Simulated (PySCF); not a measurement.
Job file and geometry (Å, from GFN2-xTB) of an NMR shielding run on `CN(BCBSB)C`, C$_{3}$H$_{12}$B$_{3}$NS, GIAO PBE0/pcSseg-1 NMR shielding, non-relativistic, gas phase in PySCF; density fitting, a coarse starting grid and PySCF grid level 2 are the driver's defaults:

```
$ OMP_NUM_THREADS=1 python probes_run.py task.json out

{"job": {"kind": "nmr", "xc": "PBE0", "basis": "pcSseg-1"}, "charge": 0, "multiplicity": 1}
B      3.848509     0.443704     0.287096
S      2.391988    -0.152476    -0.504862
B      1.515246    -1.117013     0.758003
C      0.136493    -1.757426     0.436124
B     -0.997557    -0.730695     0.939990
N     -1.475225     0.303790     0.161709
C     -1.023916     0.650311    -1.168242
C     -2.516384     1.206010     0.604439
H      4.072061     0.178960     1.402615
H      4.571448     1.105360    -0.348119
H      2.005096    -1.193218     1.818982
H     -0.004740    -2.687517     0.985394
H      0.003626    -1.967391    -0.623996
H     -1.441606    -0.859222     2.019033
H     -0.250722    -0.032454    -1.502371
H     -1.860805     0.620651    -1.873228
H     -0.609524     1.662930    -1.174876
H     -3.377534     1.156623    -0.069612
H     -2.150888     2.237779     0.611834
H     -2.840715     0.941974     1.607028
```

**Question.** What does the program print?

**Answer.** 
```
coarse grid: 16648 points
cycle   1  E = -648.4999951559  dE =  6.704e-01  |g| = 3.942e-01  |ddm| = 3.767e+00
cycle   2  E = -648.5019768428  dE = -1.982e-03  |g| = 3.956e-01  |ddm| = 7.627e-01
cycle   3  E = -648.5437949585  dE = -4.182e-02  |g| = 5.256e-02  |ddm| = 4.122e-01
cycle   4  E = -648.5444370437  dE = -6.421e-04  |g| = 2.151e-02  |ddm| = 7.276e-02
cycle   5  E = -648.5445474332  dE = -1.104e-04  |g| = 6.280e-03  |ddm| = 2.245e-02
cycle   6  E = -648.5445553709  dE = -7.938e-06  |g| = 2.187e-03  |ddm| = 5.982e-03
final grid: 154456 points
cycle   7  E = -648.5879111679  dE = -5.211e-05  |g| = 9.955e-03  |ddm| = 3.396e-02
cycle   8  E = -648.5879028650  dE =  8.303e-06  |g| = 1.142e-02  |ddm| = 1.940e-02
cycle   9  E = -648.5879371902  dE = -3.433e-05  |g| = 7.169e-04  |ddm| = 1.112e-02
cycle  10  E = -648.5879373172  dE = -1.271e-07  |g| = 2.783e-04  |ddm| = 9.862e-04
cycle  11  E = -648.5879373344  dE = -1.720e-08  |g| = 9.700e-05  |ddm| = 2.762e-04
cycle  12  E = -648.5879373364  dE = -1.987e-09  |g| = 2.522e-05  |ddm| = 8.766e-05
cycle  13  E = -648.5879373366  dE = -1.289e-10  |g| = 4.904e-06  |ddm| = 2.038e-05
converged SCF energy = -648.5879373366

GIAO shielding tensors (ppm)
atom      isotropic    diamagn.    paramagn.     s11        s22        s33       span
  0 B       24.779     194.951    -170.172    -35.399    -13.327    123.063    158.461
  1 S      319.198    1061.978    -742.780     46.817    143.398    767.380    720.563
  2 B       22.338     195.021    -172.683    -39.992      0.794    106.211    146.202
  3 C      150.808     258.370    -107.562     98.171    165.398    188.854     90.683
  4 B       64.339     197.783    -133.445     34.911     55.480    102.626     67.716
  5 N      127.299     325.440    -198.141     -1.719    164.453    219.162    220.881
  6 C      144.278     250.538    -106.260    124.632    131.194    177.008     52.376
  7 C      138.422     243.215    -104.793    109.693    120.624    184.949     75.256
  8 H       24.138      29.634      -5.496     17.882     26.198     28.333     10.451
  9 H       24.174      29.659      -5.485     18.872     26.185     27.465      8.593
 10 H       24.182      31.675      -7.493     20.716     25.239     26.591      5.875
 11 H       29.313      31.109      -1.796     26.528     27.156     34.257      7.729
 12 H       29.696      34.690      -4.994     27.307     28.868     32.914      5.607
 13 H       26.827      33.048      -6.221     24.858     26.624     29.000      4.143
 14 H       27.565      34.358      -6.793     23.099     27.882     31.713      8.614
 15 H       29.036      30.980      -1.943     25.227     27.059     34.822      9.595
 16 H       29.094      32.776      -3.681     25.935     27.155     34.193      8.258
 17 H       28.816      27.443       1.373     25.199     26.323     34.927      9.728
 18 H       28.862      28.984      -0.122     25.118     26.707     34.761      9.643
 19 H       28.275      28.682      -0.407     24.307     27.191     33.326      9.019
```

Size and cost of the density-fitted run: 203 basis functions, 60 s wall time on 1 thread of an Arm Neoverse N1, shared host; peak memory 0.92 GiB.
